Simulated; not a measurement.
Mo2+, 40 electrons, occupied as [Kr] 4d3.75 5s0.25 (fractional occupations, a model configuration). Calculated with a radial shooting solver on a logarithmic mesh with Libxc functionals: scalar-relativistic Kohn-Sham, exchange-only LDA, spin-polarised, spherical densities, finite nucleus; open shells are filled with parallel spins first (spin-orbit coupling, left out, can overturn this in heavy ions); Fermi nuclear charge, rms radius 4.4091 fm.

Normalised radial functions P(r) = r R(r), r in bohr:

r           4p up  4d down
0.003762   0.0052   0.0000
0.004345   0.0068   0.0000
0.005018   0.0088   0.0001
0.005749   0.0112   0.0001
0.006639   0.0144   0.0002
0.007668   0.0186   0.0002
0.008855   0.0239   0.0003
0.01023    0.0306   0.0005
0.01181    0.0391   0.0008
0.01364    0.0496   0.0011
0.01563    0.0619   0.0017
0.01805    0.0778   0.0025
0.02084    0.0969   0.0036
0.02407    0.1197   0.0053
0.0278     0.1462   0.0078
0.03211    0.1764   0.0113
0.03708    0.2096   0.0162
0.04248    0.2427   0.0226
0.04906    0.2775   0.0319
0.05666    0.3093   0.0444
0.06543    0.3337   0.0610
0.07557    0.3456   0.0825
0.08727    0.3389   0.1098
0.1008     0.3075   0.1431
0.1155     0.2506   0.1802
0.1334     0.1590   0.2242
0.154      0.0369   0.2710
0.1779    -0.1080   0.3166
0.2054    -0.2610   0.3558
0.2372    -0.4009   0.3814
0.274     -0.5020   0.3859
0.3139    -0.5389   0.3640
0.3625    -0.4974   0.3077
0.4186    -0.3649   0.2149
0.4835    -0.1489   0.0871
0.5584     0.1263  -0.0693
0.6449     0.4226  -0.2425
0.7447     0.6948  -0.4170
0.8532     0.8911  -0.5672
0.9854     1.0057  -0.6945
1.138      1.0138  -0.7767
1.314      0.9267  -0.8075
1.518      0.7731  -0.7880
1.753      0.5895  -0.7257
2.024      0.4096  -0.6318
2.319      0.2652  -0.5262
2.679      0.1505  -0.4094
3.093      0.0756  -0.2988
3.573      0.0331  -0.2032
4.126      0.0124  -0.1275
4.765      0.0038  -0.0730
5.503      0.0010  -0.0376
6.305      0.0002  -0.0179
7.281      0.0000  -0.0071
8.409      0.0000  -0.0024
9.711      0.0000  -0.0007

4p up: eigenvalue -57.419 eV, 2 radial nodes at r = 0.160, 0.524 bohr, <r> = 1.23 bohr, 90 % of the charge inside 1.82 bohr. 4d down (empty): eigenvalue -18.158 eV, 1 radial node at r = 0.525 bohr, <r> = 1.72 bohr, 90 % of the charge inside 2.71 bohr.

Timing: the run behind this took 0.19 s on one thread (processor not recorded).
